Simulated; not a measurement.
`[NH2][Y]([OH])[F]` and `[OH][Y]([F])[F]` differ in one atom or group.

PBE0-D4/def2-TZVP geometries, multiplicity 1. Each molecule was computed in one conformer, which needn't be the lowest.

Elements past krypton have def2 core potentials.

| property | `[NH2][Y]([OH])[F]` |
| --- | --- |
| HOMO–LUMO gap (PBE/def2-TZVPP) / eV | 3.20 |
| HOMO–LUMO gap (ωB97M-V/def2-TZVPP) / eV | 8.86 |
| HOMO energy (PBE0/def2-TZVPP) / eV | -6.83 |
| HOMO–LUMO gap (PBE0/def2-TZVPP) / eV | 5.27 |
| LUMO energy (PBE/def2-TZVPP) / eV | -2.31 |
| HOMO–LUMO gap (B3LYP/def2-TZVPP) / eV | 4.69 |

Q: Give the same properties after the change, and the shifts. (Estimate.)

A: The calculation gave: 
```tsv
property	`[OH][Y]([F])[F]`	shift
HOMO–LUMO gap (PBE/def2-TZVPP) / eV	4.37	1.17
HOMO–LUMO gap (ωB97M-V/def2-TZVPP) / eV	10.61	1.75
HOMO energy (PBE0/def2-TZVPP) / eV	-8.83	-2.00
HOMO–LUMO gap (PBE0/def2-TZVPP) / eV	6.83	1.56
LUMO energy (PBE/def2-TZVPP) / eV	-2.76	-0.45
HOMO–LUMO gap (B3LYP/def2-TZVPP) / eV	6.20	1.51
```

With PBE0 the HOMO falls by 2.00 eV and the LUMO falls by 0.44 eV, so the gap widens by about 1.56 eV. PBE moves the HOMO by -1.62 eV and ωB97M-V by -2.16 eV. The zero-point energy changes by -59.8 kJ/mol with -6 modes.

B3LYP here is the variant with VWN-RPA as its local correlation; programs differ in this.

Wall-clock times of runs on species here (5 to 7 atoms): PBE0-D4/def2-TZVPP single point (2 runs), 3.5 to 3.9 s each; B97M-V/def2-TZVPP single point (2 runs), 8.5 to 10 s each; wB97M-V/def2-TZVPP single point (2 runs), 12 to 14 s each; PBE0-D4/def2-TZVP relaxation (2 runs), 42 to 54 s each; PBE0-D4/def2-TZVP vibrational analysis (2 runs), 2.1 to 2.2 min each. They ran on 2 threads (processor not recorded). The program was a development build.
